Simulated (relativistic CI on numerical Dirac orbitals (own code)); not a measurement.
# Level scheme of Mt XVI

Calculated at this level of theory: Dirac-Coulomb-Breit CI, orbitals from a KLI potential per configuration, QED by a radiative potential, unscaled Slater integrals (own radial code, finite nucleus).

CI space (outside the closed core [Xe] 4f14 5d10): 5f⁸6s²6p⁶, 5f¹⁰6s²6p⁴, 5f⁹6s²6p⁵, 5f¹⁰6p⁶, 5f⁹6s6p⁶, 5f¹⁰6s6p⁵, 5f⁷6s²6p⁶6d, 5f⁸6s6p⁶7s, 5f⁶6s²6p⁶7s², 5f⁸6p⁶7s². Levels of other configurations are missing.

```csv
No.,Configuration,Term,J,E (cm⁻¹),%,Landé g
1,5f¹⁰(5I)6p⁴(3P),⁷K,10,0.0,47,1.230
2,5f¹⁰(5I)6p⁴(1D),⁵K,9,12682.9,43,1.226
3,5f¹⁰(5I)6p⁴(3P),⁵I,8,15312.4,47,1.209
4,5f¹⁰(5I)6p⁴(1D),⁵H,7,16773.7,36,1.193
5,5f¹⁰(5I)6p⁴(3P),³H,6,26449.5,30,1.187
6,5f¹⁰(3D)6p⁴(3P),³P,0,28553.2,62,
7,5f¹⁰(1D)6p⁴(3P),³D,3,30810.7,26,1.263
8,5f¹⁰(3G)6p⁴(3P),⁵H,7,31087.8,37,1.244
9,5f¹⁰(1D)6p⁴(3P),³F,4,31360.8,29,1.262
10,5f¹⁰(3H)6p⁴(3P),⁵I,8,32163.3,39,1.221
11,5f¹⁰(3G)6p⁴(3P),⁵G,6,32923.3,30,1.222
12,5f¹⁰(3G)6p⁴(3P),³G,5,36893.0,31,1.208
13,5f¹⁰(3H)6p⁴(3P),⁵H,7,41285.6,31,1.218
14,5f¹⁰(3F)6p⁴(3P),⁵G,6,42325.8,36,1.250
15,5f¹⁰(3G)6p⁴(1D),³F,4,42867.7,25,1.237
16,5f¹⁰(3G)6p⁴(1S),³G,5,43267.2,24,1.233
17,5f¹⁰(1D)6p⁴(3P),³P,1,43474.3,27,1.274
18,5f¹⁰(5I)6p⁴(3P),⁷K,9,43545.4,39,1.186
19,5f¹⁰(3G)6p⁴(1D),³D,3,44306.5,21,1.113
20,5f¹⁰(5I)6p⁴(1S),⁵I,8,44641.8,40,1.192
21,5f¹⁰(3F)6p⁴(1D),³H,6,45681.1,29,1.224
22,5f¹⁰(3F)6p⁴(3P),³F,4,47804.1,26,1.146
23,5f¹⁰(1D)6p⁴(3P),³D,2,48502.2,20,1.319
24,5f¹⁰(3F)6p⁴(1S),³F,4,51333.9,22,1.216
25,5f¹⁰(5I)6p⁴(3P),⁷I,8,51390.0,26,1.202
26,5f¹⁰(3D)6p⁴(1S),³D,2,52064.9,21,1.180
27,5f¹⁰(5I)6p⁴(1D),⁵I,7,52569.2,33,1.168
28,5f¹⁰6s²6p⁴,³H,6,52582.6,21,1.180
29,5f¹⁰(3F)6p⁴(1D),³G,5,54060.5,27,1.222
30,5f¹⁰(3F)6p⁴(1D),³D,3,54263.8,20,1.118
```

Energies count from the lowest computed level. Percentages are summed over parent terms; the parents shown are those of the largest component, closed shells are left out there.

The mean weight of the leading LS term, summed over parents, in these 30 levels is 31 %, and that of the leading jj configuration (from the same eigenvectors) 83 %, so jj coupling describes them better and the LS labels are nominal.

At this charge energies of transitions that change n are usually good to better than 1 %, and those within a shell (Δn = 0) to a few per cent. Terms inside the open d or f shell come out 10 to 20 % too wide with unscaled integrals. Levels and lines within the n = 5 or 6 shells can be off by up to 10 % or somewhat more, and those that change n by about 2 %, since core polarisation is missing. The computed lowest level isn't the tabulated ground level, which NIST ASD gives as 5f8 7F6.

LS names give the leading component of a level, which can be under half, so a name can repeat, a term be missing and a line seem to break the LS rules.

Time and hardware: the run behind this took 19 s of wall time on one thread (processor not recorded).
